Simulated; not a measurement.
Program: an electronic-structure code.

Input file:

```yaml
crystal:
  lattice:
    - [11.518769, 0.0, 0.0]
    - [3.83959, 6.650365, 0.0]
    - [0.0, 0.0, 20.578765]
  atoms:
    - { symbol: H, position: [0.1111111, 0.1666667, 0.0485938] }
    - { symbol: H, position: [0.4444444, 0.1666667, 0.0485938] }
    - { symbol: H, position: [0.7777778, 0.1666667, 0.0485938] }
    - { symbol: H, position: [0.1111111, 0.6666667, 0.0485938] }
    - { symbol: H, position: [0.4444444, 0.6666667, 0.0485938] }
    - { symbol: H, position: [0.7777778, 0.6666667, 0.0485938] }
    - { symbol: Si, position: [0.1111111, 0.1666667, 0.1214845] }
    - { symbol: Si, position: [0.4444444, 0.1666667, 0.1214845] }
    - { symbol: Si, position: [0.7777778, 0.1666667, 0.1214845] }
    - { symbol: Si, position: [0.1111111, 0.6666667, 0.1214845] }
    - { symbol: Si, position: [0.4444444, 0.6666667, 0.1214845] }
    - { symbol: Si, position: [0.7777778, 0.6666667, 0.1214845] }
    - { symbol: Si, position: [-0.11164764, 0.33340859, 0.1560333] }
    - { symbol: Si, position: [0.22181856, 0.33297971, 0.16047562] }
    - { symbol: Si, position: [0.55508712, 0.33375331, 0.15791321] }
    - { symbol: Si, position: [-0.11050845, 0.83542693, 0.16164095] }
    - { symbol: Si, position: [0.22195375, 0.83254243, 0.15613768] }
    - { symbol: Si, position: [0.55646162, 0.83265489, 0.15747237] }
    - { symbol: Si, position: [-0.10875168, 0.33580994, 0.2686169] }
    - { symbol: Si, position: [0.22063188, 0.33072524, 0.27659041] }
    - { symbol: Si, position: [0.55378799, 0.33565989, 0.27180362] }
    - { symbol: Si, position: [-0.10105252, 0.85830665, 0.27809617] }
    - { symbol: Si, position: [0.22207695, 0.83516639, 0.26872193] }
    - { symbol: Si, position: [0.56661365, 0.82998374, 0.27130281] }
    - { symbol: Si, position: [0.01875708, 0.03272634, 0.32207612] }
    - { symbol: Si, position: [0.34268692, -0.0148594, 0.30249975] }
    - { symbol: Si, position: [0.67293661, 0.00321886, 0.3089681] }
    - { symbol: Si, position: [-0.01040707, 0.51945453, 0.30115062] }
    - { symbol: Si, position: [0.3298648, 0.50367219, 0.30771823] }
    - { symbol: Si, position: [0.66969299, 0.49557237, 0.3071159] }
    - { symbol: Cl, position: [0.35023281, -0.09125586, 0.40418929] }
    - { symbol: Cl, position: [0.6588726, 0.00587413, 0.40992366] }
    - { symbol: Cl, position: [-0.06054755, 0.52625353, 0.40439328] }
    - { symbol: Cl, position: [0.31818044, 0.50218038, 0.40909839] }
    - { symbol: Cl, position: [0.66602276, 0.48051222, 0.40806651] }
    - { symbol: Si, position: [0.10871618, 0.17374439, 0.4040107] }
    - { symbol: H, position: [0.08896223, 0.13832803, 0.47368343] }
    - { symbol: H, position: [0.18874981, 0.27928718, 0.39876673] }
magnetization:
  spin_polarized: true
basis:
  ecutwfc: 420.0
kpoints:
  mp_grid: { grid: [2, 2, 1] }
hamiltonian:
  xc: pbesol
  pseudopotentials: { kind: paw, paw: { folder: soft_1 } }
scf:
  occupations: { method: gaussian, width: 0.02 }
  lower_state_search: "off"
neb:
  images: 5
  f_tol: 0.05
  initial_path: idpp
  max_iterations: 15
  spring: 10.0
  constraints: [{ sites: [0, 1, 2, 3, 4, 5, 6, 7, 8, 9, 10, 11] }]
  final_atoms:
    - { symbol: H, position: [0.11111112, 0.16666666, 0.04859378] }
    - { symbol: H, position: [0.44444446, 0.16666666, 0.04859378] }
    - { symbol: H, position: [0.77777781, 0.16666666, 0.04859378] }
    - { symbol: H, position: [0.11111112, 0.66666663, 0.04859378] }
    - { symbol: H, position: [0.44444446, 0.66666663, 0.04859378] }
    - { symbol: H, position: [0.77777781, 0.66666663, 0.04859378] }
    - { symbol: Si, position: [0.11111112, 0.16666666, 0.12148445] }
    - { symbol: Si, position: [0.44444446, 0.16666666, 0.12148445] }
    - { symbol: Si, position: [0.77777781, 0.16666666, 0.12148445] }
    - { symbol: Si, position: [0.11111112, 0.66666663, 0.12148445] }
    - { symbol: Si, position: [0.44444446, 0.66666663, 0.12148445] }
    - { symbol: Si, position: [0.77777781, 0.66666663, 0.12148445] }
    - { symbol: Si, position: [-0.11097293, 0.3325723, 0.15842256] }
    - { symbol: Si, position: [0.22200816, 0.33332761, 0.15855054] }
    - { symbol: Si, position: [0.55562094, 0.33331685, 0.15793222] }
    - { symbol: Si, position: [-0.11138934, 0.83390836, 0.15819862] }
    - { symbol: Si, position: [0.22221693, 0.83398933, 0.15884054] }
    - { symbol: Si, position: [0.55561896, 0.83296577, 0.15813353] }
    - { symbol: Si, position: [-0.11070452, 0.32921271, 0.27269819] }
    - { symbol: Si, position: [0.22129218, 0.33674705, 0.27277941] }
    - { symbol: Si, position: [0.55346294, 0.33440832, 0.27188967] }
    - { symbol: Si, position: [-0.11143241, 0.83511036, 0.27228905] }
    - { symbol: Si, position: [0.22054667, 0.83547505, 0.27314281] }
    - { symbol: Si, position: [0.5548809, 0.83273942, 0.27233076] }
    - { symbol: Si, position: [0.00028062, -0.00209109, 0.31317282] }
    - { symbol: Si, position: [0.33227002, 0.00306722, 0.30929647] }
    - { symbol: Si, position: [0.66517371, 0.00093946, 0.30872273] }
    - { symbol: Si, position: [-0.00250284, 0.50124699, 0.30819908] }
    - { symbol: Si, position: [0.33198607, 0.502964, 0.30674618] }
    - { symbol: Si, position: [0.6664826, 0.4980803, 0.30889694] }
    - { symbol: Cl, position: [0.33477998, 0.01104991, 0.41005433] }
    - { symbol: Cl, position: [0.65915722, 0.00660489, 0.4095123] }
    - { symbol: Cl, position: [-0.01004994, 0.51122117, 0.40908396] }
    - { symbol: Cl, position: [0.19561452, 0.70560261, 0.44940611] }
    - { symbol: Cl, position: [0.66988336, 0.48785094, 0.40985652] }
    - { symbol: Si, position: [0.02086039, 0.97220503, 0.42764075] }
    - { symbol: H, position: [-0.09239028, 0.96144516, 0.45858372] }
    - { symbol: H, position: [0.0366161, 1.13835109, 0.45544404] }
  order_check: false
```

Launched with:

```bash
$ dft run input.yaml --threads 4 --pin off --max-ram 10240MiB --backend cpu --events-out ev --progress --plain --runs-dir out
```

Task: What happens?

Result: The input was rejected before any iteration.

```
Error: 6 input errors — fix all and re-run
  1. invalid value for `neb.final_atoms`: atom 6 component z is constrained but differs between the endpoints (Δ = -1.029e-6 Å) — what is held must be identical in both
  2. invalid value for `neb.final_atoms`: atom 7 component z is constrained but differs between the endpoints (Δ = -1.029e-6 Å) — what is held must be identical in both
  3. invalid value for `neb.final_atoms`: atom 8 component z is constrained but differs between the endpoints (Δ = -1.029e-6 Å) — what is held must be identical in both
  4. invalid value for `neb.final_atoms`: atom 9 component z is constrained but differs between the endpoints (Δ = -1.029e-6 Å) — what is held must be identical in both
  5. invalid value for `neb.final_atoms`: atom 10 component z is constrained but differs between the endpoints (Δ = -1.029e-6 Å) — what is held must be identical in both
  6. invalid value for `neb.final_atoms`: atom 11 component z is constrained but differs between the endpoints (Δ = -1.029e-6 Å) — what is held must be identical in both
```
